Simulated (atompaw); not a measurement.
**Scattering properties, PAW (atompaw) potential for promethium**

| Item | Value |
| --- | --- |
| Element | promethium (Pm) |
| Generator | atompaw 4.2.0.5 |
| Type | PAW |
| Functional | PBE |
| Relativity | scalar-relativistic |
| Frozen core | [Kr] 4d10 |
| Valence charge | 15 |
| Reference configuration | 4f5 5s2 5p6 5d0 6s1.75 6p0.25 |
| Partial waves | 5s (bound): rc 2.65 bohr; 6s (bound): rc 3.00 bohr; 5p (bound): rc 2.55 bohr; 6p (bound): rc 3.00 bohr; 5d (bound, empty): rc 3.00 bohr; 5d channel at 0.75 Ry: rc 3.00 bohr; 4f (bound): rc 1.85 bohr; 4f channel at 1.15 Ry: rc 1.85 bohr |
| Local potential | troulliermartins scheme with l = 4 at -0.5 Ry, radius 2.10 bohr |
| Core correction | smooth core density matched at 2.50 bohr |
| Augmentation charge | sinc compensation charge, radius 2.95 bohr; PAW radius 3.00 bohr; waves and projectors: custom polynom2 7 10 vanderbiltortho |

The phase is arctan(r·u′/u) with u = r·R(r), unwrapped; energies in Ry, scanned from -5 to 5 Ry. A pole is an energy at which the radial function vanishes at the test radius. The pseudo phase is shifted by a multiple of π to meet the all-electron one at the reference energy, and phase errors are pseudo minus all-electron; the curves can meet again beyond the range given. Levels narrower than the energy grid can be missing from the lists of poles.

```tsv
channel	radius (bohr)	reference energy (Ry)	poles, all-electron	poles, pseudo	unbroken range about the reference energy with phases within 0.05 rad	phase error 1 Ry above the reference energy (rad)
s	3.02	-0.27	-3.04, 2.52	-3.04, 0.70, 2.98	below 0.1	-0.529
p	3.02	-0.10	-1.52, 3.76	-1.52, 1.85	below 0.5	-0.387
d	3.02	-0.15	0.65	0.65, 4.92	below 2.4	-0.000
f	3.02	-0.18	-0.13, 3.29	-0.13, 3.34	below 4.7	+0.000
```

Phases in the p channel:

| E (Ry) | all-electron | pseudo |
| --- | --- | --- |
| -5.00 | 1.409 | 1.404 |
| -4.52 | 1.398 | 1.393 |
| -4.04 | 1.385 | 1.379 |
| -3.56 | 1.367 | 1.361 |
| -3.08 | 1.340 | 1.333 |
| -2.60 | 1.292 | 1.284 |
| -2.12 | 1.134 | 1.123 |
| -1.64 | -1.411 | -1.411 |
| -1.16 | -1.722 | -1.725 |
| -0.68 | -1.815 | -1.817 |
| -0.20 | -1.915 | -1.915 |
| 0.28 | -2.089 | -2.096 |
| 0.76 | -2.559 | -2.746 |
| 1.24 | -3.703 | -4.236 |
| 1.72 | -4.302 | -4.655 |
| 2.20 | -4.503 | -4.849 |
| 2.68 | -4.601 | -5.068 |
| 3.16 | -4.660 | -5.593 |
| 3.64 | -4.703 | -6.833 |
| 4.12 | -4.739 | -7.396 |
| 4.60 | -4.772 | -7.585 |

Time and hardware: the atompaw run behind this took 27 s on one thread (processor not recorded).
